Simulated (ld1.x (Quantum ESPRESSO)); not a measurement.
# Pseudopotential generation for C: PAW, LDA (PZ), non-relativistic.

* Element: C (Z = 6)
* Generator: ld1.x (Quantum ESPRESSO) 7.5
* Type: PAW
* Functional: LDA (PZ)
* Relativity: non-relativistic
* Frozen core: [He]
* Valence charge: 4
* Reference configuration: 2s2 2p2
* Partial waves: 2s (bound): rcut 0.75, rcutus 0.90 bohr; 2s channel at 0.3 Ry: rcut 0.75, rcutus 0.90 bohr; 2p (bound): rcut 1.90, rcutus 2.65 bohr; 2p channel at 0.5 Ry: rcut 1.90, rcutus 2.65 bohr
* Local potential: all-electron potential smoothed inside 2.30 bohr (lloc = -1)
* Core correction: a·sin(br)/r model core, default radius (ld1.x builds one for every PAW set, though the input has nlcc=.false.)
* Augmentation charge: BESSEL, radius 0.65 bohr

Calculated quality:

```
Configuration tests                       : test run stopped at test 1 of 9 (negative rho)
Lowest eigenvalue of the overlap operator : -1.58 (s channel); it is negative, so in a basis up to 400 Ry S is not positive definite and the file is unfit for use
```

The ghost test of this file was not conclusive. Its overlap operator is not positive definite in a basis up to 400 Ry (lowest eigenvalue s -1.58), so the file is unfit for use: the generalised eigenproblem breaks down once the basis is large enough, and its test numbers describe a broken file.

Generation and tests took about 0.41 s on one core of a shared server CPU.
